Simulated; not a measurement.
Reactions of `F[Si](Cl)(Cl)[O][GeH3]`.

Calculated with an electronic-structure code (gas phase, PBE0-D4/def2-TZVP geometries, no zero-point term in ΔE). CCSD(T)/CBS adds triple-zeta CCSD(T) − MP2 to the extrapolated MP2 energy (def2 sets, frozen cores). This one scheme is used for every species. Functionals use def2-TZVPP. For Ge outer-core shells are correlated without core-valence functions, which leaves a few kJ/mol of doubt a bond. Scalar relativity is left out up to krypton. Each species was taken in one conformer, which may not be the lowest.

| reaction | CCSD(T)/CBS(def2) (kJ/mol) |
| --- | --- |
| `F[Si](Cl)(Cl)[O][GeH3]` + `CCCl` → `F[Si](Cl)(Cl)Cl` + `CC[O][GeH3]` | ? |
| `F[Si](Cl)(Cl)[O][GeH3]` + CH₃OH → `CO[Si](F)(Cl)Cl` + `[OH][GeH3]` | 22 |
| `F[Si](Cl)(Cl)[O][GeH3]` + HCl → `F[Si](Cl)(Cl)Cl` + `[OH][GeH3]` | ? |
| `F[Si](Cl)(Cl)[O][GeH3]` + `O[SiH2][GeH2][F]` → `O[SiH2][Si](F)(Cl)Cl` + `[F][GeH2][O][GeH3]` | 98 |
| `F[Si](Cl)(Cl)[O][GeH3]` + `C[SiH2]S[SiH2]Cl` → `F[Si](Cl)(Cl)S[SiH2]Cl` + `C[SiH2][O][GeH3]` | 32 |
| `F[Si](Cl)(Cl)[O][GeH3]` + `N=C=O` → `O=C=[N][GeH3]` + `O[Si](F)(Cl)Cl` | 4 |
| `F[Si](Cl)(Cl)[O][GeH3]` + `N=CF` → `N=[C](F)[GeH3]` + `O[Si](F)(Cl)Cl` | 63 |
| `F[Si](Cl)(Cl)[O][GeH3]` + `FB[SiH3]` → `Cl[SiH](Cl)[O][GeH3]` + `FB(F)[SiH3]` | -19 |
| `F[Si](Cl)(Cl)[O][GeH3]` + `CC#C[SiH3]` → `F[Si]([SiH3])(Cl)Cl` + `CC#C[O][GeH3]` | 270 |
| `F[Si](Cl)(Cl)[O][GeH3]` + `C[O][ZnH]` → `CO[Si](F)(Cl)Cl` + `[ZnH][O][GeH3]` | ? |

Question: Fill in the missing values. (Best estimate.)

Answer: Computed: `F[Si](Cl)(Cl)[O][GeH3]` + `CCCl` → `F[Si](Cl)(Cl)Cl` + `CC[O][GeH3]`: +70.8 kJ/mol; `F[Si](Cl)(Cl)[O][GeH3]` + HCl → `F[Si](Cl)(Cl)Cl` + `[OH][GeH3]`: +47.0 kJ/mol; `F[Si](Cl)(Cl)[O][GeH3]` + `C[O][ZnH]` → `CO[Si](F)(Cl)Cl` + `[ZnH][O][GeH3]`: -2.8 kJ/mol.

Largest T1 diagnostic: 0.018, for `N=C=O`.

Wall times of runs on species here (2 to 12 atoms): PBE0-D4/def2-TZVPP single point (27 runs), 0.2 to 9 s each on 2 to 4 threads, plus one NVIDIA H100 GPU for 2 of the runs; PBE0-D4/def2-TZVP vibrational analysis (22 runs), 1.5 s to 3.4 min each on 2 to 4 threads, plus one NVIDIA H100 GPU for one of the runs. They ran on various AMD EPYC, Arm Neoverse and Intel Xeon processors (where recorded). Some hosts and some GPUs were shared, and the program was a development build.
